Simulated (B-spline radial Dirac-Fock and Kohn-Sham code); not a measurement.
Level of theory: a relativistic independent-particle model: LDA orbitals of the hole state, radiative multipoles to third order, Auger rates from the Coulomb interaction with a continuum orbital, Dirac-Fock energies; a B-spline atomic structure program. Free neutral atoms.

Task: Order these holes by fluorescence yield, smallest first.
A. Lu K (1s)
B. Dy L3 (2p3/2)
C. Er M5 (3d5/2)
D. Pa L3 (2p3/2)
E. Yb M4 (3d3/2)

Result: E (0.00889), C (0.0119), B (0.184), D (0.429), A (0.954).

Values without a named source are computed, but for edge energies of neutral atoms, which are taken from tables.
